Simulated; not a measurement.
Someone proposes this structure and relaxes it. C2H8OSi2 (intended: SMILES [SiH3][SiH]1COC1), positions of Si2 and C5 exchanged.

```xyz
13

Si     2.0306     0.1814    -0.2076
Si    -1.2813     0.9462    -0.0974
C     -1.0233    -0.9613     0.7584
O     -1.8064     0.1895     0.9669
C     -0.0873    -0.3267    -0.7018
H      2.5493     1.1335    -1.2008
H      2.0820     0.7887     1.1305
H      2.8437    -1.0434    -0.2241
H     -0.4431    -0.9504    -1.9846
H     -1.6615    -1.8323     0.4992
H     -0.3638    -1.1547     1.6308
H     -2.0677     1.1713    -0.8484
H     -0.7712     1.8581     0.2791
```
Charge 0, spin multiplicity 1.

Level of theory: PBE0/def2-TZVP, restricted as run.

After 16 energy evaluations the energy has fallen by 900.0 kJ/mol and it rearranges, SMILES [SiH3][C@H]1CO[SiH2]1. Against the start: No longer counted as bonds: Si2–C3 (2.11 → 2.26 Å). Newly counted as bonds: C3–C5 (1.85 → 1.56 Å), C5–H9 (1.47 → 1.09 Å). The end point (C1): minimum.

Final geometry:
Bond lengths (Å): Si1–C5 1.864, Si1–H6 1.488, Si1–H7 1.488, Si1–H8 1.489, Si2–O4 1.666, Si2–C5 1.876, Si2–H12 1.488, Si2–H13 1.488, C3–O4 1.445, C3–C5 1.556, C3–H10 1.093, C3–H11 1.095, C5–H9 1.092; angles (°): C5–Si1–H6 110.3, C5–Si1–H7 109.5, C5–Si1–H8 111.5, H6–Si1–H7 108.9, H6–Si1–H8 108.4, H7–Si1–H8 108.1, O4–Si2–C5 82.4, O4–Si2–H12 114.4, O4–Si2–H13 114.1, C5–Si2–H12 117.8, C5–Si2–H13 118.4, H12–Si2–H13 108.0, O4–C3–C5 102.4, O4–C3–H10 110.0, O4–C3–H11 109.1, C5–C3–H10 112.8, C5–C3–H11 113.8, H10–C3–H11 108.6, Si2–O4–C3 93.2, Si1–C5–Si2 119.7, Si1–C5–C3 116.8, Si1–C5–H9 110.4, Si2–C5–C3 82.0, Si2–C5–H9 112.9, C3–C5–H9 112.5.

The intended structure (SMILES [SiH3][SiH]1COC1) lies 153.4 kJ/mol higher at this level. Bonds are judged by distance (1.2 times the sum of covalent radii, 1.32 for bridging hydrogen, 1.5 where pieces are held stiffly; atoms across a flat four-ring of two O, N, S or halogen bridges, and doubly bridged s-block atoms, are not joined).
